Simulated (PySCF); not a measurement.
These compounds are isomers of formula C9H13P.

A. SMILES Cc1cccpc1C(C)C
B. `C=Cc1c(C)c(C)cp1C`
C. `CC(C)(C)c1ccccp1`

Spectrum 1. 13C{1H} NMR (computed): δ 197.0 (C), 164.4 (CH), 137.2 (CH), 136.1 (CH), 133.8 (CH), 40.4 (C), 34.8 (CH3).

Spectrum 2. 13C{1H} NMR (computed): δ 194.1 (C), 163.2 (CH), 143.5 (C), 137.3 (CH), 136.0 (CH), 37.0 (CH), 30.6 (CH3), 25.6 (CH3).

Spectrum 3. 13C{1H} NMR (computed): δ 160.5 (C), 157.2 (C), 148.4 (C), 142.2 (CH), 138.1 (CH), 121.0 (CH2), 20.9 (CH3), 16.2 (CH3), 15.5 (CH3).

[PySCF: GFN2-xTB structure; PBE0/pcSseg-1 with gauge-including orbitals; non-relativistic Hamiltonian; one computed conformer; averaged over atoms made equivalent by symmetry, fast rotation or ring inversion; isolated molecule]

Scale: 13C (186.93 ppm) against TMS (reference shieldings calculated alike). Splittings of carbon signals by F and P are missing where no couplings were computed. Shifts are as computed. Against solution values, carbons near 30 ppm lie about +3 ppm off and those near 130 ppm about +5 ppm. Of 1211 compounds with measured shifts, 218 miss one by over three times the rms of a fit or turn the order of signals round; such compounds aren't used in these exercises.

Task: Which spectrum belongs to which compound?

Result: 1–C, 2–A, 3–B.

- Spectrum 1 (C): 7 13C signals; δC 137.2 is an aromatic CH; δC 136.1 is an aromatic CH.
- Spectrum 2 (A): 8 13C signals; δC 137.3 is an aromatic CH; δC 136.0 is an aromatic CH.
- Spectrum 3 (B): 9 13C signals; δC 138.1 is an alkene CH; δC 121.0 is a terminal =CH2 carbon.

Time and hardware: 3 timed runs behind this (PBE0/pcSseg-1 NMR shielding; inputs of 23 atoms) needed 49 s to 3.2 min of wall time each, on one thread of Arm Neoverse V2 (where recorded). Some hosts were shared with other jobs.
